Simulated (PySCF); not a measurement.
Species: C₂H₈SSi.
InChI=1S/C2H8SSi/c1-3-4-2/h4H2,1-2H3

Torsions of this conformer, `[CH3:1][SiH2:2][S:3][CH3:4]`: C1–Si2–S3–C4 -179°.

The closed-shell ground state was solved at several levels (PySCF, density fitting, gas phase, non-relativistic). Isolated species at its PBE0-D3(BJ)/def2-SVP geometry (one conformer only).

| level | basis functions | total energy (Eh) | HOMO (eV) | LUMO (eV) | gap (eV) | dipole (D) |
| --- | --- | --- | --- | --- | --- | --- |
| wB97X-D/def2-SVPD | 155 | -768.4471 | -8.62 | 1.71 | 10.33 | 1.02 |
| PBE/pcSseg-2 | 270 | -768.3695 | -5.61 | -0.87 | 4.74 | 0.88 |

Q: What might PBE0/pcSseg-1 (122 basis functions) give for the same quantities?

A: Total energy -768.3372 Eh, HOMO -6.80 eV, LUMO 0.29 eV, gap 7.09 eV, dipole 1.12 D.

Q: Over all these levels, which gives the widest orbital gap and which the narrowest?

A: wB97X-D/def2-SVPD (range-separated hybrid) has the widest, 10.33 eV, and PBE/pcSseg-2 (GGA) the narrowest, 4.74 eV. Functional and basis both differ between the two, so the spread mixes both effects.

Q: How far do the dipole and the HOMO energy spread over the levels?

A: The dipole runs from 0.88 to 1.12 D (mean 1.01 D) and the HOMO from -8.62 to -5.61 eV.

wB97X-D is run here without its empirical dispersion term; that term would change no orbital, density or response property at a fixed geometry.

Wall time of the runs with 12 atoms in the input: PBE0/pcSseg-1 NMR shielding, 12 s; TDDFT wB97X-D/def2-SVPD, 40 s; PBE/pcSseg-2 NMR shielding, 49 s. They ran on one thread (processor not recorded). Each time covers all that its run computed.
